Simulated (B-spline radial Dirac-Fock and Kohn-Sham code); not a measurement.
# Electron momentum distribution of Pu⁴⁷⁺: Compton profiles

System: plutonium as Pu⁴⁷⁺ in the configuration [Kr] 4d10 4f1.

Calculated with a radial finite-basis atomic code, using the impulse approximation on Dirac-Fock densities. pz is in atomic units of momentum; subshell profiles are per electron, for a selection of subshells; open shells are spread over both j values by their weights.

| pz | J total | J 3p1/2 | J 3d3/2 | J 4p1/2 | J 4f7/2 |
| --- | --- | --- | --- | --- | --- |
| 0 | 1.862 | 0.0326 | 0.0233 | 0.0637 | 0.0383 |
| 0.6 | 1.857 | 0.0326 | 0.0233 | 0.0637 | 0.0383 |
| 0.8 | 1.853 | 0.0326 | 0.0233 | 0.0637 | 0.0383 |
| 1 | 1.848 | 0.0326 | 0.0233 | 0.0636 | 0.0383 |
| 1.2 | 1.842 | 0.0326 | 0.0233 | 0.0636 | 0.0383 |
| 1.4 | 1.835 | 0.0326 | 0.0233 | 0.0635 | 0.0383 |
| 1.6 | 1.826 | 0.0325 | 0.0233 | 0.0634 | 0.0383 |
| 1.8 | 1.817 | 0.0325 | 0.0233 | 0.0632 | 0.0383 |
| 2 | 1.806 | 0.0325 | 0.0233 | 0.0629 | 0.0383 |
| 2.5 | 1.774 | 0.0325 | 0.0233 | 0.0619 | 0.0383 |
| 3 | 1.734 | 0.0324 | 0.0233 | 0.0603 | 0.0383 |
| 4 | 1.632 | 0.0322 | 0.0233 | 0.0548 | 0.0382 |
| 5 | 1.502 | 0.0316 | 0.0233 | 0.0466 | 0.0379 |
| 7 | 1.197 | 0.0296 | 0.0231 | 0.0271 | 0.0358 |
| 10 | 0.7964 | 0.0241 | 0.0221 | 0.00873 | 0.0273 |
| 15 | 0.4585 | 0.0125 | 0.0175 | 0.00541 | 0.0109 |
| 20 | 0.2946 | 0.00474 | 0.0115 | 0.00336 | 0.00329 |
| 30 | 0.1287 | 0.00124 | 0.00350 | 0.000455 | 0.000281 |
| 40 | 0.06272 | 0.00116 | 0.000949 | 0.000322 | 3.07e-05 |
| 60 | 0.02067 | 0.000555 | 8.60e-05 | 0.000177 | < 1e-6 |
| 100 | 0.004948 | 8.06e-05 | 2.32e-06 | 2.59e-05 | < 1e-6 |

J(0) = 1.862. The 4d5/2 subshell gives the largest part, 17 %.

Mean momentum ⟨p⟩ by subshell (a.u.): 1s1/2 116, 2s1/2 41.2, 2p1/2 53.4, 2p3/2 42.4, 3s1/2 20.6, 3p1/2 24.4, 3p3/2 21.2, 3d3/2 25.4, 3d5/2 24.4, 4s1/2 12.0, 4p1/2 13.5, 4p3/2 12.3, 4d3/2 13.8, 4d5/2 13.5, 4f5/2 15.1, 4f7/2 14.9.
